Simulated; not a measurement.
Program: an electronic-structure code.

Input file:

```yaml
crystal:
  periodic: [false, false, false]
  atoms:
    - { symbol: C, position_ang: [-0.011876, -1.357521, -0.946711] }
    - { symbol: O, position_ang: [-0.684702, -0.182052, -0.530794] }
    - { symbol: C, position_ang: [0.035279, 0.638979, 0.366652] }
    - { symbol: "N", position_ang: [0.389283, 0.055228, 1.611821] }
    - { symbol: O, position_ang: [1.22166, 1.08389, -0.197766] }
    - { symbol: Se, position_ang: [-1.242595, 2.148551, 0.757781] }
    - { symbol: H, position_ang: [-0.678567, -1.86995, -1.653137] }
    - { symbol: H, position_ang: [0.1927, -2.034861, -0.097616] }
    - { symbol: H, position_ang: [0.943773, -1.126655, -1.447038] }
    - { symbol: H, position_ang: [1.263358, -0.463756, 1.557491] }
    - { symbol: H, position_ang: [-0.361972, -0.506153, 2.001725] }
    - { symbol: H, position_ang: [0.996483, 1.653751, -0.945926] }
    - { symbol: H, position_ang: [-2.042523, 1.925847, -0.46168] }
magnetization:
  spin_polarized: true
  initial_magnetization: 1
basis:
  gaussian: { orbitals: def2-SVP }
hamiltonian:
  xc: b3lyp
  dispersion: d4
neb:
  order_check: false
  images: 7
  f_tol: 0.5
  max_iterations: 8
  initial_path: idpp
  final_atoms:
    - { symbol: C, position_ang: [-0.03741985, -1.39441988, -1.07312402] }
    - { symbol: O, position_ang: [-0.63621731, -0.18396599, -0.6142847] }
    - { symbol: C, position_ang: [0.12428368, 0.54690935, 0.29000355] }
    - { symbol: "N", position_ang: [0.40289767, -0.19727555, 1.46235182] }
    - { symbol: O, position_ang: [1.34652196, 0.96894504, -0.21002327] }
    - { symbol: Se, position_ang: [-1.02196314, 2.24846284, 0.59094822] }
    - { symbol: H, position_ang: [-0.72877612, -1.81478897, -1.81545398] }
    - { symbol: H, position_ang: [0.11076825, -2.10858036, -0.24840382] }
    - { symbol: H, position_ang: [0.93841354, -1.19881116, -1.54657562] }
    - { symbol: H, position_ang: [1.06207341, 0.28915229, 2.06538877] }
    - { symbol: H, position_ang: [-0.44744088, -0.40342582, 1.97993343] }
    - { symbol: H, position_ang: [1.16033101, 1.58231228, -0.93556503] }
    - { symbol: H, position_ang: [-2.25317122, 1.63078394, 0.06960666] }
```

Launched with:

```bash
$ dft run input.yaml --threads 2 --pin off --max-ram 3072MiB --backend cpu --events-out ev --progress --plain --runs-dir out
```

Task: Does this input run?

Result: The program refused the input.

```
Error: a molecule whose nuclei and cores have a total charge of 76 cannot have a net charge of 0 together with 1 unpaired electrons
```

The B3LYP-D4/def2-SVP path search behind this (13 atoms in its input) lasted 0.04 s of wall time on 2 threads of Intel Xeon at 2.8 GHz (Skylake/Cascade Lake), with a peak memory of 0.054 GiB. The host was shared, and the program was a development build.
